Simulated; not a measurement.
Consider the formal exchange of groups at a C–Ga bond: `F[CH2][GaH][F]` + `CCCl` → `CC(Cl)CF` + `[F][GaH2]`.

Isolated molecules relaxed with PBE0-D4/def2-TZVP; ΔE leaves out vibrations. CCSD(T)/CBS is the MP2 limit (def2-TZVPP, def2-QZVPP) plus CCSD(T) − MP2 in def2-TZVPP, frozen cores. Functionals use def2-TZVPP. For Ga outer-core shells are correlated without core-valence functions, which leaves a few kJ/mol of doubt a bond. Scalar relativity is left out up to krypton. One conformer a species, not always the lowest.

`F[CH2][GaH][F]`:

Z-matrix (Å, degrees):
```
C
Ga 1 1.980
F 1 1.389 2 111.3
H 1 1.095 2 110.5 3 -120.7
H 1 1.095 2 110.5 3 120.7
F 2 1.764 1 111.5 3 -180.0
H 2 1.554 1 133.4 3 0.0
```

`CCCl`:

Z-matrix (Å, degrees):
```
C
C 1 1.507
H 1 1.091 2 111.0
H 1 1.094 2 109.6 3 119.7
H 1 1.091 2 111.0 3 -120.6
Cl 2 1.788 1 111.4 3 60.3
H 2 1.089 1 111.9 3 179.1
H 2 1.089 1 111.9 3 -58.5
```

`CC(Cl)CF`:

```xyz
11

C     1.190    0.236   -0.454
C     0.120   -0.087    0.559
Cl   -0.008    1.216    1.783
C    -1.257   -0.238   -0.050
F    -1.241   -1.291   -0.945
H     2.165    0.325    0.025
H     0.966    1.175   -0.965
H     1.235   -0.563   -1.197
H     0.371   -0.992    1.115
H    -2.002   -0.452    0.720
H    -1.540    0.670   -0.591
```

`[F][GaH2]`:

```xyz
4

F     0.087   -1.592    0.354
Ga   -0.007    0.123   -0.027
H    -1.217    0.847    0.629
H     1.137    0.622   -0.956
```

| level | ΔE (kcal/mol) | difference from CCSD(T)/CBS |
| --- | --- | --- |
| revPBE-D4 | -0.6 | 0.7 |
| PBE0-D4 | -1.2 | 0.1 |
| revPBE | 1.8 | 3.1 |
| r2SCAN0 | -1.8 | -0.5 |
| BHLYP | -1.1 | 0.2 |
| LC-ωPBE | -1.0 | 0.3 |
| HF/def2-SVP | -4.1 | -2.8 |
| MP2/def2-SVP | -5.6 | -4.3 |
| CCSD(T)/def2-SVP | -5.6 | -4.3 |
| HF/def2-QZVPP | -2.4 | -1.1 |
| CCSD(T)/CBS | -1.3 | 0 |

Question: What do rigid-rotor, harmonic-oscillator terms from PBE0-D4/def2-TZVP frequencies (298.15 K, 1 bar) make of the CCSD(T)/CBS value? (An estimate is asked.)

Answer: the program gave: ΔZPE = -1.0 kcal/mol, ΔH = -2.5 kcal/mol, ΔS = -26 J/(mol·K), ΔG = -0.7 kcal/mol.

Largest T1 diagnostic among the species: 0.014.

At CCSD(T), def2-SVP lies −4.3 kcal/mol from the extrapolated value and def2-TZVPP −0.9 kcal/mol. From BLYP to BHLYP (50 % exact exchange), in def2-TZVPP and without D4, ΔE moves by −3.0 kcal/mol. Leaving LDA and LC-ωPBE aside and taking each functional with its dispersion term where it has one, the values, not all of them listed here, spread over 4.1 kcal/mol, from B97M-V to BLYP-D4. LDA lies −3.6 kcal/mol from PBE without D4.

CCSD(T)/CBS has its own doubt, a few kJ/mol and more with outer-core shells, so smaller differences from it don't rank the levels.

Wall times of runs on species here (4 to 11 atoms): revPBE-D4/def2-TZVPP single point (4 runs), 1 to 3.1 s each; BLYP-D4/def2-TZVPP single point (4 runs), 1.6 to 3.2 s each; PBE0-D4/def2-TZVPP single point (4 runs), 2 to 4.6 s each; B97M-V/def2-TZVPP single point (4 runs), 4.1 to 15 s each; PBE0-D4/def2-TZVP relaxation (4 runs), 9.5 to 60 s each; PBE0-D4/def2-TZVP vibrational analysis (4 runs), 27 s to 3.9 min each. They ran on 2 to 4 threads of Arm Neoverse N1 or Arm Neoverse V1 (where recorded). Some hosts were shared, and the program was a development build.
